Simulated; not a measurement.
Two isomers of C2H5NOSi: A = `C1=NCO[SiH2]1`, B = `O=C/N=C\[SiH3]`.

Computed with an electronic-structure code on PBE0-D4/def2-TZVP structures; ΔE is electronic, products minus reactants. CBS: MP2 limit from def2 TZ/QZ plus the TZ coupled-cluster correction, frozen cores. Functionals use def2-TZVPP. B3LYP here is the variant with VWN-RPA as its local correlation; programs differ in this. Each species was taken in one conformer, which may not be the lowest.

A:

```xyz
10

C    -0.408    0.261    1.173
N    -0.965    0.967    0.273
C    -0.511    0.682   -1.063
O     0.472   -0.335   -1.117
Si    0.830   -0.919    0.387
H    -0.704    0.424    2.209
H    -0.103    1.605   -1.490
H    -1.378    0.381   -1.661
H     0.518   -2.364    0.528
H     2.251   -0.701    0.761
```

B:

Z-matrix (Å, degrees):
```
Si
C 1 1.907
H 1 1.486 2 106.1
H 1 1.482 2 108.9 3 -117.2
H 1 1.481 2 110.9 3 119.6
N 2 1.269 1 127.4 3 -148.9
H 2 1.096 1 117.3 3 32.0
C 6 1.390 2 120.9 1 -4.5
O 8 1.203 6 124.3 2 -53.8
H 8 1.104 6 112.7 2 130.8
```

Task: Which isomer does CCSD(T)/CBS put lower? Give the gap. (An estimate is asked.)

Result: Computed: A, by 148.6 kJ/mol.

Task: Give E(B) − E(A) in kJ/mol with CCSD(T)/def2-TZVPP, ωB97M-V, MP2/def2-TZVPP, PBE0-D4, HF/def2-TZVPP, B3LYP-D4, B3LYP. (Estimate.)

Result: the program gave: CCSD(T)/def2-TZVPP 143.0, ωB97M-V 144.2, MP2/def2-TZVPP 151.8, PBE0-D4 145.7, HF/def2-TZVPP 137.0, B3LYP-D4 129.0, B3LYP 127.6. None reverses the order clearly.

Largest T1 diagnostic: 0.017.

In def2-TZVPP, CCSD(T) changes the Hartree–Fock value by +6.0 kJ/mol (the triples alone add −3.5 kJ/mol) and MP2 changes it by +14.9 kJ/mol. From PBE to PBE0 (25 % exact exchange), in def2-TZVPP and without D4, E(B) − E(A) moves by +18.1 kJ/mol.

Wall times of runs on species here (10 atoms): PBE0-D4/def2-TZVPP single point (2 runs), 1.4 to 1.8 s each; B3LYP-D4/def2-TZVPP single point (2 runs), 2.3 to 2.9 s each; B97M-V/def2-TZVPP single point, 3.1 s; PBE0-D4/def2-TZVP relaxation (2 runs), 15 to 18 s each; CCSD(T)/def2-TZVPP single point (2 runs), 33 to 73 s each; PBE0-D4/def2-TZVP vibrational analysis, 70 s. They ran on 4 threads of Arm Neoverse V2 (where recorded). Some hosts were shared with other jobs. The program was a development build.
